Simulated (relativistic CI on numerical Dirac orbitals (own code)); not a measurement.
# Electric-dipole lines of Mt5+

Computed by Dirac-Coulomb-Breit CI, KLI orbitals optimised for each configuration, model QED (radiative potential, 1s self-energy scaled to tabulated hydrogen-like ionisation energies), valence Slater integrals scaled by 0.85, P86 correlation energy added to each configuration (own radial code, finite nucleus).

Configurations in the expansion (outside the closed core [Xe] 4f14 5d10 5f14 6s2): 6p⁶6d⁴, 6p⁶6d³7s, 6p⁶6d³7p, 6p⁶6d³6f, 6p⁶6d²7s7p, 6p⁶6d³6g, 6p⁶6d³8s, 6p⁶6d³7d, 6p⁵6d⁵, 6p⁶6d³8p, 6p⁶6d²6f7s, 6p⁶6d³7f, 6p⁶6d³8d, 6p⁶6d²7s², 6p⁶6d7s²7p, 6p⁶6d6f7s², 6p⁶6d6g7s², 6p⁶6d7s²8s, 6p⁶6d7s²7d, 6p⁶6d²7p², 6p⁶6d7s7p², 6p⁶6d7p³, 6p⁶6d6f7p², 6p⁶6d6g7p², 6p⁶6d7p²8s, 6p⁶6d7p²7d. Double excitations out of closed p, d and f shells are left out; levels of such configurations are missing from the list, as are those of other unlisted configurations, and high levels can miss mixing partners.

```tsv
λ vac (Å)	Lower	Upper	A (s⁻¹)	E lower (cm⁻¹)	E upper (cm⁻¹)
587.98	6p⁶6d⁴ ³G5 [21]	6p⁶6d³7p ³F°4 [183]	5.20e+09	65519.2	235592.3
601.44	6p⁶6d⁴ ¹I6 [27]	6p⁶6d³7p ³H°6 [182]	4.15e+09	68750.4	235018.6
602.51	6p⁶6d⁴ ³H4 [8]	6p⁶6d³7p ³G°3 [131]	3.48e+09	39137.0	205108.5
604.93	6p⁶6d⁴ ³H5 [11]	6p⁶6d³7p ³G°4 [140]	5.85e+09	44745.7	210054.4
607.72	6p⁶6d⁴ ³H6 [13]	6p⁶6d³7p ¹H°5 [146]	7.84e+09	47699.3	212247.6
615.36	6p⁶6d⁴ ³F4 [4]	6p⁶6d³7p ³G°3 [112]	4.17e+09	25027.8	187535.2
619.93	6p⁶6d⁴ ³G4 [15]	6p⁶6d³7p ¹G°4 [143]	3.09e+09	50010.1	211317.9
707.22	6p⁶6d⁴ ³H5 [11]	6p⁶6d³7p ³G°5 [110]	1.59e+09	44745.7	186144.2
711.83	6p⁶6d³7s ⁵F1 [16]	6p⁶6d²7s7p ⁵F°1 [116]	7.04e+09	50836.2	191319.7
719.06	6p⁶6d⁴ ³H4 [8]	6p⁶6d³7p ³H°4 [101]	2.51e+09	39137.0	178207.5
720.04	6p⁶6d³7s ⁵F5 [33]	6p⁶6d²7s7p ³G°5 [154]	3.69e+09	78660.1	217540.4
720.19	6p⁶6d³7s ⁵F3 [25]	6p⁶6d²7s7p ⁵G°4 [132]	3.22e+09	66326.9	205179.6
734.97	6p⁶6d⁴ ³F4 [4]	6p⁶6d³7p ³F°4 [90]	3.05e+09	25027.8	161087.8
737.90	6p⁶6d⁴ ³H6 [13]	6p⁶6d³7p ³I°6 [107]	1.74e+09	47699.3	183218.2
741.40	6p⁶6d⁴ ⁵D2 [3]	6p⁶6d³7p ³F°3 [88]	1.56e+09	22436.8	157316.1
745.38	6p⁶6d⁴ ³P0 [1]	6p⁶6d³7p ³D°1 [71]	2.58e+09	0.0	134160.6
748.28	6p⁶6d³7s ⁵F4 [31]	6p⁶6d³7p ³H°5 [135]	3.18e+09	73928.7	207569.0
748.94	6p⁶6d³7s ³H5 [46]	6p⁶6d³7p ⁵G°6 [166]	5.48e+09	94166.6	227688.8
751.17	6p⁶6d³7s ³H6 [53]	6p⁶6d³7p ³I°7 [185]	5.55e+09	103540.0	236666.0
761.16	6p⁶6d³7s ⁵F5 [33]	6p⁶6d³7p ³H°6 [139]	4.40e+09	78660.1	210038.0
```

Terms are leading LS components. Brackets give the number of a level in order of energy, since labels repeat. The list gives strong lines, with weight on those to low levels, without lines whose two gauges differ by over a factor of 2.5, among the lowest 200 of 2924 levels, so that lines to higher ones, which can be the strongest, are missing. Levels whose partners in the same complex of configurations lie outside the list can be far off, and so can their lines. Rates are taken at the computed energies, electric ones in the length gauge.

At this charge configurations can still be misplaced by up to about 7 % of their energy. Levels and lines within the n = 5 or 6 shells can be off by up to 10 % or somewhat more, and those that change n by about 2 %, since core polarisation is missing.

LS names give the leading component of a level, which can be under half, so a name can repeat, a term be missing and a line seem to break the LS rules.

Time and hardware: the run behind this took 8.1 s (wall time) on one thread of Arm Neoverse N1. The host was shared, so the time is rough.
